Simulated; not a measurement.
The pair A = CH2O (SMILES C=O) (first 4 atoms), B = CHN (SMILES C#N); geometry from B3LYP-D3(BJ)/def2-TZVP.
(charge 0, multiplicity 1):
```
atom    x (Å)    y (Å)    z (Å)
----  -------  -------  -------
C     -0.6191  -0.3748  -0.5704
O     -1.3933  -0.2136   0.3359
H     -0.9544  -0.3781  -1.6222
H      0.4616  -0.5270  -0.3965
C     -0.1702  -0.2494   3.1976
N      0.4395  -0.2903   4.1682
H     -0.7263  -0.2139   2.2767
```

Cores are frozen in the correlated methods.

Codes used: unnamed code (Gaussian basis) for Hartree–Fock, density functionals and correlated methods. Values without a source in brackets are computed.

Total energies (hartree), monomers frozen at their geometry in the pair:

```tsv
structure	PBE/def2-TZVPPD	B3LYP/def2-TZVPPD	CCSD(T)/aug-cc-pVDZ
AB	-207.7752933	-208.0273135	-207.4553450
A in the pair's basis	-114.4209180	-114.5559649	-114.2454885
B in the pair's basis	-93.3476695	-93.4649125	-93.2034642
A	-114.4208770	-114.5559246	-114.2444391
B	-93.3476179	-93.4648727	-93.2028759
```

**Question.** Work out the interaction energy without and with the counterpoise correction, and the superposition error, for each level.

**Answer.** 
E(AB) − E(A) − E(B), times 627.509 kcal/mol, with the monomers in their own basis and then in the pair's basis:
- PBE/def2-TZVPPD: -4.27 uncorrected, -4.21 corrected; the monomers gain 0.06 kcal/mol from borrowed functions
- B3LYP/def2-TZVPPD: -4.09 uncorrected, -4.04 corrected; the monomers gain 0.05 kcal/mol from borrowed functions
- CCSD(T)/aug-cc-pVDZ: -5.04 uncorrected, -4.01 corrected; the monomers gain 1.03 kcal/mol from borrowed functions

The program is an electronic-structure code.
